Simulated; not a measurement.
Ionisation ladder of astatine, from At22+ to At43+. Each ion is in the ground configuration listed by NIST, and IE = E(next ion) - E(this ion). Calculated with a radial shooting solver on a logarithmic mesh with Libxc functionals: scalar-relativistic Kohn-Sham, PBE, spin-unpolarised, spherical densities, point nucleus.

| species | configuration | E (hartree) | IE, Delta-SCF (eV) | <r> HOMO (bohr) | IE, NIST (eV) | kind | error (eV) |
|---|---|---|---|---|---|---|---|
| At22+ | [Kr] 4d10 4f14 5s2 5p1 | -22679.4816 | 590.36 | 0.785 | 630 | theory | -39.6 |
| At23+ | [Kr] 4d10 4f14 5s2 | -22657.7864 | 705.03 | 0.719 | 720 | theory | -15.0 |
| At24+ | [Kr] 4d10 4f14 5s1 | -22631.8772 | 736.71 | 0.714 | 750 | theory | -13.3 |
| At25+ | [Kr] 4d10 4f14 | -22604.8035 | 843.94 | 0.397 | 790 | theory | +53.9 |
| At26+ | [Kr] 4d10 4f13 | -22573.7893 | 897.43 | 0.391 | 860 | theory | +37.4 |
| At27+ | [Kr] 4d10 4f12 | -22540.8092 | 952.10 | 0.386 | 920 | theory | +32.1 |
| At28+ | [Kr] 4d10 4f11 | -22505.8204 | 1007.9 | 0.381 | 990 | theory | +17.9 |
| At29+ | [Kr] 4d10 4f10 | -22468.7804 | 1064.9 | 0.376 | 1050 | theory | +14.9 |
| At30+ | [Kr] 4d10 4f9 | -22429.6477 | 1122.9 | 0.371 | 1120 | theory | +2.9 |
| At31+ | [Kr] 4d10 4f8 | -22388.3809 | 1182.1 | 0.367 | 1180 | theory | +2.1 |
| At32+ | [Kr] 4d10 4f7 | -22344.9395 | 1242.4 | 0.362 | 1250 | theory | -7.6 |
| At33+ | [Kr] 4d10 4f6 | -22299.2833 | 1303.7 | 0.358 | 1320 | theory | -16.3 |
| At34+ | [Kr] 4d10 4f5 | -22251.3728 | 1366.1 | 0.354 | 1380 | theory | -13.9 |
| At35+ | [Kr] 4d10 4f4 | -22201.1685 | 1429.6 | 0.350 | 1450 | theory | -20.4 |
| At36+ | [Kr] 4d10 4f3 | -22148.6319 | 1494.1 | 0.346 | 1510 | theory | -15.9 |
| At37+ | [Kr] 4d10 4f2 | -22093.7245 | 1559.6 | 0.343 | 1590 | theory | -30.4 |
| At38+ | [Kr] 4d10 4f1 | -22036.4085 | 1626.2 | 0.339 | 1650 | theory | -23.8 |
| At39+ | [Kr] 4d10 | -21976.6463 | 1964.4 | 0.359 | 1948 | theory | +16.4 |
| At40+ | [Kr] 4d9 | -21904.4545 | 2028.0 | 0.357 | 2007 | theory | +21.0 |
| At41+ | [Kr] 4d8 | -21829.9283 | 2092.1 | 0.354 | 2071 | theory | +21.1 |
| At42+ | [Kr] 4d7 | -21753.0461 | 2156.8 | 0.352 | 2139 | theory | +17.8 |
| At43+ | [Kr] 4d6 | -21673.7865 | 2222.0 | 0.350 | 2203 | theory | +19.0 |

Reference values: NIST Atomic Spectra Database (exp. = measured, semi-emp. = semi-empirical, theory = theoretical value adopted there). The ionisation energy per charge of the ion left behind rises most, in proportion, at At39+ ([Kr] 4d10), from 41.698 to 49.111 eV. Spin polarisation and multiplet splitting are left out, so open shells lie too high by an amount that depends on their filling. Spin-orbit splitting is averaged out at the scalar-relativistic level.

Beside tabulated values, note that spin-unpolarised runs miss the spin-polarisation part of the exchange energy of open shells, and scalar-relativistic runs lack spin-orbit coupling.

Time and hardware: 23 timed runs behind this needed 0.12 to 0.15 s of wall time each (median 0.13 s), on one thread (processor not recorded).
